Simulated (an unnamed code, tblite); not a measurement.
Forces on mer-Cr(CNMe)3(CO)3 (C9H9CrN3O3) at its r2SCAN-D4/def2-SVP geometry. Charge 0, multiplicity 1.

The xTB rows come from tblite. Single mean-field runs in def2-TZVP are fitted with def2-universal-jkfit. The restricted singlet is unstable towards broken spin symmetry in Hartree–Fock (as tested in another run); at PBE-D4/def2-TZVP this wasn't settled. Another isomer (singlet) lies 1.16 eV lower at PBE0-D4/def2-TZVP; other spin states weren't run for this one.

GFN1-xTB (tblite), largest force 1.43 eV/Å:

```xyz
25
positions Å, forces eV/Å
C    -0.343    2.027    0.127   -0.372    1.100    0.463
C    -1.079    4.348    0.997   -0.213    0.696    0.244
C     0.814   -1.341   -1.332    0.380   -1.088   -0.485
C     1.631   -3.541   -2.420    0.247   -0.645   -0.336
C    -0.390   -0.566    0.996   -0.384   -0.558    0.982
C    -1.220   -1.777    3.125   -0.240   -0.351    0.616
C     0.838    1.213   -2.134    0.191    0.276   -0.486
C     1.915    0.568    0.211    0.477    0.075    0.205
C    -1.457    0.098   -1.379   -0.463   -0.056   -0.238
Cr    0.235    0.341   -0.598    0.115    0.167   -0.293
N    -0.693    3.072    0.560    0.430   -1.254   -0.539
N     1.176   -2.368   -1.797   -0.431    1.251    0.547
N    -0.770   -1.119    1.970    0.453    0.660   -1.165
O     1.212    1.755   -3.087   -0.355   -0.514    0.905
O     2.950    0.707    0.710   -0.968   -0.133   -0.461
O    -2.498   -0.051   -1.860    0.971    0.137    0.452
H    -0.804    5.115    0.253   -0.025   -0.281    0.122
H    -0.585    4.601    1.950   -0.074   -0.165   -0.244
H    -2.169    4.395    1.152    0.270   -0.120   -0.070
H     2.153   -3.303   -3.362   -0.154    0.054    0.260
H     0.787   -4.211   -2.653    0.144    0.246    0.105
H     2.331   -4.084   -1.766   -0.191    0.218   -0.088
H    -2.119   -1.283    3.530    0.233   -0.049   -0.184
H    -0.441   -1.769    3.905   -0.131    0.052   -0.262
H    -1.474   -2.826    2.902    0.095    0.282   -0.050
```

GFN2-xTB (tblite), largest force 1.11 eV/Å:

```
C -0.320 0.995 0.384
C -0.042 0.166 0.040
C 0.349 -0.952 -0.460
C 0.061 -0.137 -0.092
C -0.336 -0.488 0.858
C -0.046 -0.069 0.123
C 0.044 0.065 -0.115
C 0.020 0.015 -0.020
C -0.002 0.012 -0.030
Cr -0.024 -0.035 0.062
N 0.194 -0.533 -0.254
N -0.180 0.554 0.217
N 0.190 0.277 -0.491
O -0.096 -0.140 0.246
O -0.213 -0.022 -0.117
O 0.225 0.039 0.089
H -0.033 -0.289 0.141
H -0.075 -0.183 -0.264
H 0.290 -0.134 -0.080
H -0.163 0.042 0.277
H 0.152 0.269 0.113
H -0.205 0.242 -0.090
H 0.251 -0.055 -0.199
H -0.142 0.056 -0.284
H 0.101 0.305 -0.053
```

PBE-D4/def2-TZVP (unnamed code), largest force 0.44 eV/Å:

```
C -0.025 0.112 0.018
C -0.059 0.207 0.063
C 0.043 -0.085 -0.067
C 0.075 -0.183 -0.106
C -0.031 -0.046 0.081
C -0.071 -0.104 0.183
C -0.098 -0.142 0.250
C -0.279 -0.032 -0.147
C 0.289 0.047 0.120
Cr -0.040 -0.058 0.102
N 0.040 -0.161 -0.036
N -0.060 0.131 0.090
N 0.055 0.080 -0.139
O 0.144 0.208 -0.366
O 0.396 0.052 0.194
O -0.401 -0.059 -0.181
H -0.006 -0.042 0.023
H -0.012 -0.025 -0.040
H 0.044 -0.018 -0.011
H -0.024 0.004 0.042
H 0.024 0.039 0.016
H -0.030 0.035 -0.015
H 0.038 -0.010 -0.028
H -0.023 0.007 -0.042
H 0.014 0.046 -0.005
```

Wall time with 25 atoms in the input: PBE-D4/def2-TZVP single point in the unnamed code, 6 s on one NVIDIA H100 GPU, with 2 threads of AMD EPYC 7R13. The hosts and some GPUs were shared, and the unnamed code was a development build.
